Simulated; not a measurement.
Several starts with the same atoms were relaxed. InHF. Multiplicity 2 throughout.

Level of theory: r2SCAN0/def2-TZVP with def2 ECPs, unrestricted as run.

```tsv
	start	first stationary point	final structure	point group	ΔE (kcal/mol)
A	bent 90	minimum	same bonds, bent, 113°	Cs	0.0
B	bent 120	minimum	same bonds, bent, 113°	Cs	0.0
C	linear	saddle of order 2 (C∞v; linear; against the end: H–In 2.08 against 1.77 Å; sorted bond angles differing by up to 67°, perhaps another electronic state)	same bonds, bent, 113°	Cs	0.0
D	bent 150	minimum	same bonds, bent, 113°	Cs	0.0
```

A symmetric start tends to keep its symmetry and may stop on a saddle point; such points were followed down their imaginary modes. ΔE is the electronic energy of the final structure above the lowest one found. Bonds are judged by distance (1.2 times the sum of covalent radii, 1.32 for bridging hydrogen, 1.5 where pieces are held stiffly; atoms across a flat four-ring of two O, N, S or halogen bridges, and doubly bridged s-block atoms, are not joined). These are local relaxations, not a global search.
Spin–orbit coupling is left out, which matters for heavy atoms.
